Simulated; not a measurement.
Consider the formal exchange of groups at the Si–O bond: `C=N[SiH](O)[SiH3]` + CH₄ → `C=N[SiH](C)[SiH3]` + H₂O.

Gas-phase electronic energies from the program, PBE0-D4/def2-TZVP geometries. CCSD(T)/CBS is the MP2 limit (def2-TZVPP, def2-QZVPP) plus CCSD(T) − MP2 in def2-TZVPP, frozen cores. This one scheme is used for every species. Functionals use def2-TZVPP. B3LYP here is the variant with VWN-RPA as its local correlation; programs differ in this. One conformer a species, not always the lowest.

`C=N[SiH](O)[SiH3]`:

Z-matrix (Å, degrees):
```
Si
N 1 1.733
Si 1 2.339 2 106.4
O 1 1.655 2 115.2 3 -118.8
H 1 1.489 2 105.3 3 120.4
C 2 1.258 1 127.2 3 113.6
H 3 1.488 1 109.8 2 -62.2
H 3 1.488 1 110.4 2 177.9
H 3 1.487 1 110.3 2 57.7
H 4 0.958 1 117.8 2 -88.5
H 6 1.100 2 124.0 1 1.9
H 6 1.096 2 120.3 1 -178.0
```

CH₄:

```xyz
5

C     0.000    0.000    0.000
H    -0.550   -0.861    0.378
H     0.837    0.216    0.664
H    -0.662    0.864   -0.043
H     0.376   -0.219   -0.999
```

`C=N[SiH](C)[SiH3]`:

Z-matrix (Å, degrees):
```
Si
N 1 1.748
Si 1 2.343 2 105.9
C 1 1.876 2 114.5 3 -123.0
H 1 1.489 2 106.0 3 116.2
C 2 1.257 1 125.3 3 115.7
H 3 1.490 1 110.2 2 177.9
H 3 1.487 1 111.5 2 57.3
H 3 1.490 1 109.9 2 -63.3
H 4 1.093 1 111.8 2 62.6
H 4 1.093 1 111.2 2 -58.7
H 4 1.093 1 109.8 2 -177.9
H 6 1.102 2 124.5 1 1.4
H 6 1.097 2 120.3 1 -178.7
```

H₂O:

Z-matrix (Å, degrees):
```
O
H 1 0.960
H 1 0.960 2 105.1
```

CCSD(T)/CBS gives +101.0 kJ/mol.

Question: Another level gave +99.5 kJ/mol. Which?
A. PBE/def2-TZVPP
B. HF/def2-TZVPP
C. B3LYP/def2-TZVPP
D. B3LYP-D4/def2-TZVPP

Answer: A. PBE 99.5, B3LYP-D4 108.1, B3LYP 113.1, HF/def2-TZVPP 122.3 kJ/mol.

Largest T1 diagnostic among the species: 0.013.

In def2-TZVPP, CCSD(T) changes the Hartree–Fock value by −19.4 kJ/mol (the triples alone add −2.1 kJ/mol) and MP2 changes it by −18.8 kJ/mol. The D4 term adds −5.0 kJ/mol with B3LYP and −2.9 kJ/mol with PBE0; it sums over pairs of atoms, weighted by their polarisabilities, and B3LYP, whose exchange is more repulsive, gets the larger term.

CCSD(T)/CBS has its own doubt, a few kJ/mol and more with outer-core shells, so smaller differences from it don't rank the levels.

Wall-clock times of runs on species here (3 to 14 atoms): PBE0-D4/def2-TZVPP single point (4 runs), 0.2 to 7 s each on 2 to 4 threads; PBE0-D4/def2-TZVP vibrational analysis (3 runs), 0.8 s to 2.4 min each on 2 to 4 threads; B3LYP-D4/def2-TZVPP single point (4 runs), 0.25 to 12 s each on 2 to 4 threads; PBE0-D4/def2-TZVP relaxation (4 runs), 0.8 to 65 s each on 2 to 4 threads; MP2/def2-QZVPP single point (2 runs), 20 to 60 s each on 4 threads; CCSD(T)/def2-TZVPP single point (4 runs), 0.3 s to 22 min each on 2 to 4 threads. They ran on Arm Neoverse N1 or Intel Xeon at 2.8 GHz (where recorded). Some hosts were shared, and the program was a development build.
